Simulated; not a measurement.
One change: `C[O][In]([OH])[SH]` becomes `COB(O)S`.

PBE0-D4/def2-TZVP geometries, multiplicity 1. Each molecule was computed in one conformer, which needn't be the lowest.

Elements past krypton have def2 core potentials.

```tsv
property	`C[O][In]([OH])[SH]`
LUMO energy (ωB97M-V/def2-TZVPP) / eV	0.09
HOMO energy (B3LYP/def2-TZVPP) / eV	-7.33
LUMO energy (PBE/def2-TZVPP) / eV	-2.65
HOMO–LUMO gap (PBE/def2-TZVPP) / eV	3.43
HOMO–LUMO gap (ωB97M-V/def2-TZVPP) / eV	9.98
HOMO energy (PBE/def2-TZVPP) / eV	-6.09
```

Task: What does the change do to each property? (An estimate is asked.)

Result: The calculation gave: 
```csv
property,`COB(O)S`,shift
LUMO energy (ωB97M-V/def2-TZVPP) / eV,2.17,2.08
HOMO energy (B3LYP/def2-TZVPP) / eV,-7.29,0.04
LUMO energy (PBE/def2-TZVPP) / eV,-0.23,2.42
HOMO–LUMO gap (PBE/def2-TZVPP) / eV,6.05,2.62
HOMO–LUMO gap (ωB97M-V/def2-TZVPP) / eV,11.92,1.94
HOMO energy (PBE/def2-TZVPP) / eV,-6.28,-0.19
```

B3LYP here is the variant with VWN-RPA as its local correlation; programs differ in this.

Positive LUMOs are unbound, so they and the gaps depend on the basis.

Wall-clock times of runs on species here (10 atoms): PBE0-D4/def2-TZVPP single point (2 runs), 4.3 to 4.9 s each on 2 threads; PBE0-D4/def2-TZVP relaxation (2 runs), 52 s to 2.2 min each on one NVIDIA H100 GPU, with 2 threads. The processor was AMD EPYC 7R13. The hosts and some GPUs were shared, and the program was a development build.
